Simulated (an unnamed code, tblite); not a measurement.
Forces on cis-PdMe2(SMe2)2 (C6H18PdS2) at its PBE-D4/def2-SVP geometry. The state is a singlet with charge 0.

In the def2 sets Pd takes a core potential; there is no spin–orbit coupling. The xTB rows come from tblite.

GFN2-xTB (tblite), largest force 0.69 eV/Å:

```xyz
27
positions Å, forces eV/Å
Pd   -0.575    0.143    0.358   -0.150    0.039    0.089
C    -1.096    1.532    1.760   -0.308    0.118    0.245
H    -0.513    1.336    2.687   -0.207    0.038   -0.315
H    -2.172    1.543    2.021    0.542    0.186   -0.007
H    -0.823    2.537    1.365   -0.130   -0.340    0.080
C    -2.457   -0.634    0.503   -0.366    0.055    0.186
H    -2.986   -0.466   -0.461    0.195   -0.029    0.339
H    -3.072   -0.206    1.318    0.141   -0.369   -0.432
H    -2.360   -1.730    0.677   -0.002    0.379   -0.003
S     0.113   -1.399   -1.411   -0.007   -0.457   -0.298
C    -1.295   -2.326   -2.094   -0.446   -0.208   -0.216
C     0.980   -2.746   -0.541    0.204   -0.197    0.328
H    -1.901   -2.776   -1.284    0.429    0.220   -0.473
H    -0.930   -3.104   -2.792   -0.158    0.441    0.427
H    -1.919   -1.598   -2.645    0.376   -0.402    0.288
H     0.323   -3.195    0.229    0.323    0.250   -0.455
H     1.321   -3.516   -1.262   -0.269    0.500    0.384
H     1.857   -2.283   -0.050   -0.450   -0.254   -0.257
S     1.735    0.931    0.190    0.420    0.345    0.047
C     2.168    2.053    1.554    0.111    0.277    0.447
C     1.718    2.117   -1.195   -0.155    0.208   -0.356
H     1.402    2.843    1.672    0.485   -0.439   -0.140
H     3.167    2.496    1.374   -0.579   -0.262    0.045
H     2.194    1.440    2.474    0.010    0.323   -0.525
H     0.968    2.911   -1.012    0.427   -0.434   -0.056
H     2.725    2.555   -1.342   -0.598   -0.292    0.172
H     1.428    1.540   -2.093    0.158    0.307    0.457
```

PBE-D4/def2-TZVP (unnamed code), largest force 0.41 eV/Å:

```
Pd 0.331 -0.084 -0.221
C -0.109 0.255 0.277
H -0.148 0.052 -0.245
H 0.296 -0.008 -0.083
H -0.075 -0.274 0.102
C -0.371 -0.135 0.031
H 0.147 -0.048 0.261
H 0.187 -0.122 -0.230
H -0.024 0.305 -0.045
S -0.116 -0.139 0.157
C -0.121 -0.056 -0.037
C 0.048 -0.089 0.067
H 0.193 0.133 -0.231
H -0.089 0.216 0.201
H 0.181 -0.199 0.150
H 0.186 0.136 -0.231
H -0.103 0.219 0.194
H -0.241 -0.134 -0.134
S -0.129 0.194 0.020
C 0.015 0.081 0.113
C -0.015 0.091 -0.091
H 0.218 -0.230 -0.050
H -0.281 -0.128 0.036
H -0.001 0.162 -0.258
H 0.221 -0.236 -0.047
H -0.281 -0.127 0.051
H 0.080 0.164 0.242
```

CAM-B3LYP-D4/def2-TZVP (unnamed code), largest force 0.75 eV/Å:

```
Pd -0.036 0.010 0.016
C -0.169 0.281 0.324
H -0.320 0.152 -0.487
H 0.648 0.023 -0.142
H -0.154 -0.540 0.252
C -0.440 -0.128 0.067
H 0.262 -0.129 0.541
H 0.354 -0.288 -0.501
H -0.093 0.608 -0.106
S -0.201 -0.717 0.066
C -0.158 -0.016 -0.049
C 0.089 -0.038 0.087
H 0.392 0.274 -0.485
H -0.196 0.451 0.410
H 0.348 -0.427 0.303
H 0.379 0.265 -0.469
H -0.213 0.459 0.418
H -0.483 -0.301 -0.272
S 0.117 0.731 0.024
C -0.002 0.053 0.158
C -0.037 0.038 -0.126
H 0.463 -0.481 -0.094
H -0.580 -0.263 0.088
H -0.002 0.358 -0.511
H 0.453 -0.470 -0.096
H -0.595 -0.263 0.101
H 0.174 0.357 0.483
```

Wall time of the runs with 27 atoms in the input: PBE-D4/def2-TZVP single point in the unnamed code, 13 s on 4 threads; CAM-B3LYP-D4/def2-TZVP single point in the unnamed code, 35 s on 4 threads. They ran on Arm Neoverse V1. Each time covers all that its run computed. The hosts were shared with other jobs. The unnamed code was a development build.
